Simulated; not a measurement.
Reactions of CH$_{8}$AlGaSi, SMILES `[CH3][AlH][SiH2][GaH2]`.

Program: an electronic-structure code. Geometries: PBE0-D4/def2-TZVP. ΔE: electronic, gas phase. CCSD(T)/CBS is the MP2 limit (def2-TZVPP, def2-QZVPP) plus CCSD(T) − MP2 in def2-TZVPP, frozen cores. This one scheme is used for every species. DFT in def2-TZVPP. Elements past krypton have def2 core potentials. For As, Ga, Sb outer-core shells are correlated without core-valence functions, which leaves a few kJ/mol of doubt a bond. Scalar relativity is left out up to krypton. Each species was taken in one conformer, which may not be the lowest. Close contacts that the SMILES don't draw, and that count in the energies: Ga···Cl 2.76 Å in `ClC[SiH2][GaH2]`; H···Al 1.98 Å in `[CH3][AlH][SiH2]S[SiH3]`.

```tsv
reaction	PBE0-D4 (eV)	CCSD(T)/CBS(def2) (eV)
`[CH3][AlH][SiH2][GaH2]` + H₂ → `[SiH3][GaH2]` + `[CH3][AlH2]`	0.15	0.07
`[CH3][AlH][SiH2][GaH2]` + `O[SiH](F)F` → `[CH3][AlH][O][SiH](F)F` + `[SiH3][GaH2]`	-1.39	-1.57
`[CH3][AlH][SiH2][GaH2]` + `N[SiH3]` → `[SiH3]N[SiH2][GaH2]` + `[CH3][AlH2]`	-0.25	-0.38
`[CH3][AlH][SiH2][GaH2]` + `NC[SiH3]` → `[SiH3]C[NH][GaH2]` + `[CH3][AlH][SiH3]`	-0.14	-0.29
`[CH3][AlH][SiH2][GaH2]` + `[SbH3]` → `[CH3][AlH][SiH2][SbH2]` + `[GaH3]`	-0.25	-0.27
`[CH3][AlH][SiH2][GaH2]` + `CCl` → `ClC[SiH2][GaH2]` + `[CH3][AlH2]`	0.36	0.25
`[CH3][AlH][SiH2][GaH2]` + `NBO` → `[CH3][AlH][O]BN` + `[SiH3][GaH2]`	-1.10	-1.28
`[CH3][AlH][SiH2][GaH2]` + `N[AsH2]` → `N[AsH][GaH2]` + `[CH3][AlH][SiH3]`	-0.14	-0.18
`[CH3][AlH][SiH2][GaH2]` + `[SiH3]S` → `[CH3][AlH][SiH2]S[SiH3]` + `[GaH3]`	-0.47	-0.46
`[CH3][AlH][SiH2][GaH2]` → `C[SiH]([AlH2])[GaH2]`	0.17	0.17
```

Largest T1 diagnostic: 0.015, for `[SiH3]C[NH][GaH2]`.

Wall-clock times of runs on species here (2 to 14 atoms): PBE0-D4/def2-TZVPP single point (23 runs), 0.05 to 5.5 s each; PBE0-D4/def2-TZVP vibrational analysis (21 runs), 0.15 s to 4 min each. They ran on 2 to 4 threads of various Arm Neoverse and Intel Xeon processors (where recorded). Some hosts were shared, so the times are rough. The program was a development build.
